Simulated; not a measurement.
Species: Es+. Configuration: [Rn] 5f10.5 7s0.5 7p1 (fractional occupations, a model configuration). Calculated with a radial shooting solver on a logarithmic mesh with Libxc functionals: Dirac Kohn-Sham, PBEsol, spin-unpolarised, spherical densities, point nucleus; open shells fill j = l - 1/2 first.

Radial electron density D(r) = 4 pi r^2 rho(r):

r (bohr),D(r) (e/bohr)
0.0005084,15.33
0.0005966,18.79
0.0007057,23.18
0.0008282,28.21
0.0009797,34.52
0.00115,41.61
0.00136,50.31
0.001596,59.85
0.001888,71.20
0.002216,83.17
0.002621,96.73
0.003076,110.2
0.003638,124.3
0.004269,136.9
0.00505,148.2
0.005927,156.1
0.007011,160.5
0.008228,160.4
0.009733,156.3
0.01142,149.7
0.01351,142.7
0.01586,139.2
0.01861,141.7
0.02201,152.2
0.02583,168.1
0.03055,185.1
0.03585,194.5
0.04241,191.7
0.04977,178.4
0.05888,163.0
0.0691,159.3
0.08174,171.6
0.09592,188.4
0.1135,190.8
0.1332,169.9
0.1575,138.4
0.1848,124.4
0.2187,133.6
0.2566,143.7
0.3035,130.1
0.3562,96.62
0.4214,64.77
0.4945,51.95
0.5803,49.86
0.6864,46.01
0.8055,37.51
0.9529,27.83
1.118,20.75
1.323,15.12
1.552,10.47
1.836,6.302
2.155,3.444
2.549,1.719
2.991,0.9630
3.539,0.6289
4.153,0.4461
4.912,0.2767
5.765,0.1425
6.819,0.05493
8.002,0.01682
9.466,0.003427
11.11,0.0005110

D(r) has 4 maxima, at r = 0.00759, 0.0376, 0.106, 0.259 bohr, and minima at 0.0162, 0.0664, 0.186 bohr, inside which lie 2.12, 10.80, 30.26 electrons.

The run behind this took 0.38 s on one thread (processor not recorded).
